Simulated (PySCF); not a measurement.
# Computed and published core binding energies of `FC(F)(F)Br`

Measured values to reproduce (core binding energies): C 1s of C2 299.74 eV [1]. Sources and the comparison follow the method.

CBrF3.
SMILES with atom numbers: `[F:1][C:2]([F:3])([F:4])[Br:5]`

Method: delta-SCF UKS SCAN, pcX-2 on the ionised atom, pcseg-1 elsewhere, spin-free X2C (PySCF). Binding energies are ΔSCF values: E(core-ionised, relaxed orbitals) − E(ground state) at a fixed geometry, referred to the vacuum level.

```json
{"atom": "C2", "environment": "CF3 carbon", "level": "C 1s", "this calculation (eV)": "299.80", "reference (eV)": "299.74", "difference (eV)": "+0.06", "source": "[1]"}
```

[1] measured, gas; Wang, Chong, Molecules 2025, 30, 2887 (The role of exchange energy in modeling core-electron binding energies of strongly polar bonds) Note: vertical.

Task: How well does this level of theory reproduce the measurements here?

Result: The one measured value differs by +0.06 eV, too little evidence for a typical error. The calculation is vertical and has no vibrational structure, and measured positions depend on the energy calibration.

Task: What does the calculation give for the levels without a reference value here?

Result: F1/F3/F4 F 1s 694.94 eV.

Atoms equivalent by their bonding share one computed value, that of the first of them. No level of bromine is listed. Isolated species at its PBE0-D3(BJ)/def2-SVP geometry, gas phase.

Cost: the PySCF run behind this (5 atoms in its input) took 6.2 s of wall time on one thread (processor not recorded).
